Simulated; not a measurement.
The numbers below are computed, except where a source is named.
The barium ion Ba4+, configuration [Kr] 4d10 5s1.75 5p4.25 (fractional occupations, a model configuration).

Code: a radial shooting solver on a logarithmic mesh with Libxc functionals. Model: scalar-relativistic Kohn-Sham, BP86, spin-polarised, spherical densities, finite nucleus; open shells are filled with parallel spins first (spin-orbit coupling, left out, can overturn this in heavy ions); Fermi nuclear charge, rms radius 4.8378 fm.

Energy parts (eV):
part                      energy
total                 -221303.50
kinetic                233609.51
electron-nucleus      -533364.07
Hartree                 83827.39
exchange-correlation    -5376.33

Orbitals (lengths in bohr, moments of r in powers of bohr; r(90%) holds 90 % of the orbital's charge):
orbital	occ.	eigenvalue (eV)	r(90%)	<1/r>	<r^2>
1s up	1	-37304.01	0.0461	60.70	0.0008884
1s down	1	-37303.88	0.0461	60.70	0.0008884
2s up	1	-5930.657	0.170	13.96	0.01421
2s down	1	-5930.588	0.170	13.96	0.01421
2p up	3	-5322.773	0.157	13.28	0.01129
2p down	3	-5322.666	0.157	13.28	0.01129
3s up	1	-1283.978	0.429	5.044	0.09738
3s down	1	-1283.864	0.429	5.044	0.09737
3p up	3	-1089.050	0.434	4.785	0.09743
3p down	3	-1088.922	0.434	4.785	0.09742
3d up	5	-805.7826	0.417	4.535	0.08386
3d down	5	-805.6610	0.417	4.535	0.08385
4s up	1	-284.1333	0.968	2.086	0.5115
4s down	1	-283.8796	0.967	2.086	0.5113
4p up	3	-221.1912	1.04	1.922	0.5808
4p down	3	-220.9246	1.04	1.922	0.5799
4d up	5	-129.7511	1.20	1.659	0.7389
4d down	5	-129.3849	1.20	1.662	0.7342
5s up	1	-71.3901	2.24	0.8389	2.761
5s down	0.75	-69.5862	2.24	0.8420	2.759
5p up	3	-55.0684	2.53	0.7366	3.505
5p down	1.25	-53.2337	2.55	0.7350	3.540
4f up	0	-36.3720	2.04	1.086	1.821
4f down	0	-35.4198	2.00	1.104	1.763
6s up	0	-27.6519	4.56	0.4056	11.68
6s down	0	-27.0581	4.63	0.3977	12.05

The highest occupied level is 5p down at -53.234 eV. Spin moment in Bohr magnetons: 2. The density falls to 0.001 e/bohr^3 at r = 3.38 bohr. The electron density at the nucleus is 3.345e+05 e/bohr^3 (large components only). Summed over all electrons, <r^2> = 33.36 bohr^2, which gives a Langevin (diamagnetic) susceptibility term of -26.4 x 10^-6 cm^3/mol. The spin density at the nucleus is 35.01 e/bohr^3 (1s -0.41, 2s 0.18, 3s 0.11, 4s 0.33, 5s 34.80).

Timing: the run behind this needed 0.18 s (wall time) on one thread (processor not recorded).
